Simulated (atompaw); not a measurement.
**F (Z = 9): PAW (atompaw) pseudisation with PBE, scalar-relativistic reference atom.**

```json
{"Element": "F", "Generator": "atompaw 4.2.0.5", "Type": "PAW", "Functional": "PBE", "Relativity": "scalar-relativistic", "Frozen core": "[He]", "Valence charge": "7", "Reference configuration": "2s1 2p6", "Partial waves": "2s (bound): rc 1.90 bohr; 2s channel at -1.3 Ry: rc 1.90 bohr; 2p (bound): rc 1.90 bohr; 2p channel at -0.1 Ry: rc 1.90 bohr", "Local potential": "bessel scheme, radius 1.35 bohr", "Core correction": "smooth core density matched at 1.55 bohr", "Augmentation charge": "besselshape compensation charge, radius 1.85 bohr; PAW radius 1.90 bohr; waves and projectors: custom rrkj gramschmidtortho"}
```

All-electron outer shells of the reference configuration (PBE, scalar-relativistic, ld1.x):

```json
{"shell": "1s", "level (eV)": "-664.00", "outermost node (bohr)": "–", "outermost maximum (bohr)": "0.11"}
{"shell": "2s", "level (eV)": "-30.38", "outermost node (bohr)": "0.24", "outermost maximum (bohr)": "0.76"}
{"shell": "2p", "level (eV)": "-11.54", "outermost node (bohr)": "–", "outermost maximum (bohr)": "0.71"}
```

Results:

- Cutoffs needed: 21 Ry and 35 Ry (the cutoffs (Ry, on a coarse ladder) from which the occupation-weighted sum of valence levels, in a spherical-Bessel basis at the reference potential, stays within 10 and 1 mRy of its value at 400 Ry)
- Ghost test: no extra level below or beside the all-electron valence levels (s, p, d, f tested) (spherical-Bessel basis up to 400 Ry, 20 bohr box)
- Lowest eigenvalue of the overlap operator: 0.14 (s channel)
- Overlap eigenvalues printed by atompaw (projector basis): 0.0953, 0.111, 2.01, 5.56
- Share of each valence orbital outside the PAW sphere: 2s 5 %, 2p 11 %

Generation and tests took about 1.2 s on one core of a shared server CPU.
